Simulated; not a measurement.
Program: an electronic-structure code.

input.yaml

```yaml
crystal:
  periodic: [false, false, false]
  atoms:
    - { symbol: C, position_ang: [-2.549359, 0.910879, -0.480252] }
    - { symbol: O, position_ang: [-1.383468, 0.242312, -0.949792] }
    - { symbol: C, position_ang: [-0.434154, -0.048802, -0.037591] }
    - { symbol: "N", position_ang: [-0.621278, 0.213057, 1.204924] }
    - { symbol: B, position_ang: [0.796329, -0.838387, -0.599283] }
    - { symbol: Si, position_ang: [2.619096, -0.623209, 0.226984] }
    - { symbol: F, position_ang: [2.457034, 0.075087, 1.709307] }
    - { symbol: H, position_ang: [-3.161267, 1.11928, -1.367236] }
    - { symbol: H, position_ang: [-2.287025, 1.847632, 0.037106] }
    - { symbol: H, position_ang: [-3.105524, 0.279738, 0.230561] }
    - { symbol: H, position_ang: [0.224129, 0.031392, 1.751436] }
    - { symbol: H, position_ang: [0.627197, -1.606231, -1.513022] }
    - { symbol: H, position_ang: [3.343816, -1.910256, 0.431455] }
    - { symbol: H, position_ang: [3.461474, 0.278207, -0.615698] }
basis:
  gaussian: { orbitals: def2-SVP }
hamiltonian:
  xc: b3lyp
  dispersion: d4
neb:
  order_check: false
  images: 9
  f_tol: 0.05
  max_iterations: 8
  final_atoms:
    - { symbol: C, position_ang: [-2.31799168, 0.093024, -0.73252052] }
    - { symbol: O, position_ang: [-1.80374304, 0.68814898, 0.44459415] }
    - { symbol: C, position_ang: [-0.47300246, 0.67022094, 0.62332716] }
    - { symbol: "N", position_ang: [0.00667699, 1.3312379, 1.6149997] }
    - { symbol: B, position_ang: [0.58975098, 0.1989019, -0.4051305] }
    - { symbol: Si, position_ang: [2.16886623, -0.90866727, 0.163206] }
    - { symbol: F, position_ang: [2.38905959, -0.70786445, 1.78082635] }
    - { symbol: H, position_ang: [-3.39445989, -0.05148812, -0.57196453] }
    - { symbol: H, position_ang: [-1.85480334, -0.89084966, -0.93070615] }
    - { symbol: H, position_ang: [-2.16992914, 0.73971802, -1.61350488] }
    - { symbol: H, position_ang: [0.98970701, 1.09882737, 1.78613801] }
    - { symbol: H, position_ang: [0.50563629, 0.601555, -1.54080244] }
    - { symbol: H, position_ang: [1.90023407, -2.35666482, -0.09077504] }
    - { symbol: H, position_ang: [3.45099839, -0.53540078, -0.49878831] }
  initial_path:
    images:
      - { positions_ang: [[-2.549359, 0.910879, -0.480252], [-1.383468, 0.242312, -0.949792], [-0.434154, -0.048802, -0.037591], [-0.621278, 0.213057, 1.204924], [0.796329, -0.838387, -0.599283], [2.619096, -0.623209, 0.226984], [2.457034, 0.075087, 1.709307], [-3.161267, 1.11928, -1.367236], [-2.287025, 1.847632, 0.037106], [-3.105524, 0.279738, 0.230561], [0.224129, 0.031392, 1.751436], [0.627197, -1.606231, -1.513022], [3.343816, -1.910256, 0.431455], [3.461474, 0.278207, -0.615698]] }
      - { positions_ang: [[-2.52388562, 0.87691132, -0.53717909], [-1.47890684, 0.14432713, -0.76302003], [-0.46673719, -0.06739031, 0.06912604], [-0.55530319, 0.25401074, 1.29536063], [0.76177178, -0.80911513, -0.55721783], [2.59209751, -0.62264703, 0.22184854], [2.50443042, -0.2443625, 1.69096112], [-3.21571741, 0.981492, -1.31811851], [-2.19426747, 1.67123951, -0.31712124], [-2.98642694, 0.57052309, 0.13721267], [0.29513321, 0.12268128, 1.82524129], [0.58240984, -1.51532379, -1.49279085], [3.33133817, -1.76655522, 0.17424609], [3.34106374, 0.37490791, -0.39964984]] }
      - { positions_ang: [[-2.49841225, 0.84294363, -0.59410618], [-1.57434569, 0.04634226, -0.57624807], [-0.49932037, -0.08597861, 0.17584308], [-0.48932837, 0.29496447, 1.38579727], [0.72721456, -0.77984327, -0.51515266], [2.56509902, -0.62208507, 0.21671308], [2.55182684, -0.563812, 1.67261523], [-3.27016782, 0.843704, -1.26900102], [-2.10150994, 1.49484702, -0.67134847], [-2.86732988, 0.86130818, 0.04386434], [0.36613741, 0.21397057, 1.89904658], [0.53762268, -1.42441657, -1.4725597], [3.31886034, -1.62285445, -0.08296281], [3.22065347, 0.47160882, -0.18360167]] }
      - { positions_ang: [[-2.47293887, 0.80897595, -0.65103328], [-1.66978453, -0.05164261, -0.3894761], [-0.53190356, -0.10456692, 0.28256012], [-0.42335356, 0.33591821, 1.4762339], [0.69265734, -0.7505714, -0.47308749], [2.53810053, -0.6215231, 0.21157762], [2.59922326, -0.8832615, 1.65426935], [-3.32461823, 0.70591601, -1.21988353], [-2.00875241, 1.31845453, -1.02557571], [-2.74823283, 1.15209327, -0.04948399], [0.43714162, 0.30525985, 1.97285187], [0.49283551, -1.33350936, -1.45232855], [3.30638251, -1.47915367, -0.34017172], [3.10024321, 0.56830974, 0.03244649]] }
      - { positions_ang: [[-2.4474655, 0.77500826, -0.70796037], [-1.76522338, -0.14962748, -0.20270413], [-0.56448675, -0.12315523, 0.38927715], [-0.35737875, 0.37687194, 1.56667054], [0.65810012, -0.72129953, -0.43102232], [2.51110204, -0.62096113, 0.20644216], [2.64661969, -1.20271099, 1.63592346], [-3.37906864, 0.56812801, -1.17076604], [-1.91599488, 1.14206205, -1.37980294], [-2.62913577, 1.44287836, -0.14283232], [0.50814583, 0.39654913, 2.04665717], [0.44804835, -1.24260214, -1.4320974], [3.29390468, -1.33545289, -0.59738062], [2.97983295, 0.66501065, 0.24849466]] }
      - { positions_ang: [[-2.42199212, 0.74104058, -0.76488746], [-1.86066222, -0.24761234, -0.01593217], [-0.59706994, -0.14174354, 0.49599419], [-0.29140393, 0.41782568, 1.65710717], [0.6235429, -0.69202767, -0.38895715], [2.48410355, -0.62039917, 0.20130671], [2.69401611, -1.52216049, 1.61757758], [-3.43351905, 0.43034001, -1.12164855], [-1.82323735, 0.96566956, -1.73403018], [-2.51003871, 1.73366345, -0.23618065], [0.57915003, 0.48783841, 2.12046246], [0.40326119, -1.15169493, -1.41186625], [3.28142685, -1.19175211, -0.85458953], [2.85942269, 0.76171156, 0.46454282]] }
      - { positions_ang: [[-2.40119203, 0.61143726, -0.75841407], [-1.84927838, -0.06046008, 0.0761731], [-0.57225644, 0.02064936, 0.52146079], [-0.23178775, 0.60050812, 1.64868567], [0.61678451, -0.51384175, -0.39219182], [2.42105609, -0.67805279, 0.19368657], [2.6330248, -1.35930128, 1.65022733], [-3.42570722, 0.33397439, -1.01171175], [-1.82955055, 0.59436571, -1.57336537], [-2.4420168, 1.53487436, -0.51164549], [0.66126143, 0.6100362, 2.05359757], [0.42373621, -0.80104494, -1.43765349], [3.0051883, -1.42473465, -0.70182663], [2.97773783, 0.50228909, 0.2718766]] }
      - { positions_ang: [[-2.38039194, 0.48183395, -0.75194068], [-1.83789455, 0.12669219, 0.16827836], [-0.54744295, 0.18304225, 0.54692738], [-0.17217157, 0.78319057, 1.64026418], [0.61002613, -0.33565584, -0.39542649], [2.35800862, -0.73570641, 0.18606642], [2.5720335, -1.19644208, 1.68287709], [-3.41789538, 0.23760876, -0.90177494], [-1.83586375, 0.22306187, -1.41270057], [-2.37399488, 1.33608528, -0.78711034], [0.74337283, 0.73223399, 1.98673268], [0.44421123, -0.45039496, -1.46344073], [2.72894974, -1.65771719, -0.54906373], [3.09605297, 0.24286662, 0.07921037]] }
      - { positions_ang: [[-2.35959186, 0.35223063, -0.74546729], [-1.82651071, 0.31384445, 0.26038363], [-0.52262945, 0.34543515, 0.57239397], [-0.11255538, 0.96587301, 1.63184269], [0.60326775, -0.15746993, -0.39866116], [2.29496116, -0.79336003, 0.17844628], [2.5110422, -1.03358287, 1.71552684], [-3.41008355, 0.14124314, -0.79183814], [-1.84217694, -0.14824197, -1.25203576], [-2.30597297, 1.13729619, -1.06257519], [0.82548422, 0.85443179, 1.91986779], [0.46468625, -0.09974497, -1.48922797], [2.45271119, -1.89069974, -0.39630084], [3.21436811, -0.01655584, -0.11345586]] }
      - { positions_ang: [[-2.33879177, 0.22262731, -0.73899391], [-1.81512688, 0.50099671, 0.35248889], [-0.49781596, 0.50782804, 0.59786056], [-0.0529392, 1.14855545, 1.62342119], [0.59650937, 0.02071598, -0.40189583], [2.23191369, -0.85101365, 0.17082614], [2.4500509, -0.87072366, 1.7481766], [-3.40227172, 0.04487751, -0.68190133], [-1.84849014, -0.51954582, -1.09137096], [-2.23795105, 0.9385071, -1.33804004], [0.90759562, 0.97662958, 1.8530029], [0.48516127, 0.25090502, -1.5150152], [2.17647263, -2.12368228, -0.24353794], [3.33268325, -0.27597831, -0.30612208]] }
      - { positions_ang: [[-2.31799168, 0.093024, -0.73252052], [-1.80374304, 0.68814898, 0.44459415], [-0.47300246, 0.67022094, 0.62332716], [0.00667699, 1.3312379, 1.6149997], [0.58975098, 0.1989019, -0.4051305], [2.16886623, -0.90866727, 0.163206], [2.38905959, -0.70786445, 1.78082635], [-3.39445989, -0.05148812, -0.57196453], [-1.85480334, -0.89084966, -0.93070615], [-2.16992914, 0.73971802, -1.61350488], [0.98970701, 1.09882737, 1.78613801], [0.50563629, 0.601555, -1.54080244], [1.90023407, -2.35666482, -0.09077504], [3.45099839, -0.53540078, -0.49878831]] }
  spring: -5.0
```

Run as:

```bash
$ dft run input.yaml --threads 2 --pin off --max-ram 3072MiB --backend cpu --events-out ev --progress --plain --runs-dir out
```

Problem. What does the program answer?

Solution. The program refused the input.

```
Error: invalid value for `neb.spring`: must be finite and > 0; got -5 eV/Å²
```

Time and hardware: the B3LYP-D4/def2-SVP path search behind this (14 atoms in its input) lasted 0.04 s of wall time on 2 threads of Arm Neoverse N1. The host was shared with other jobs. The program was a development build.
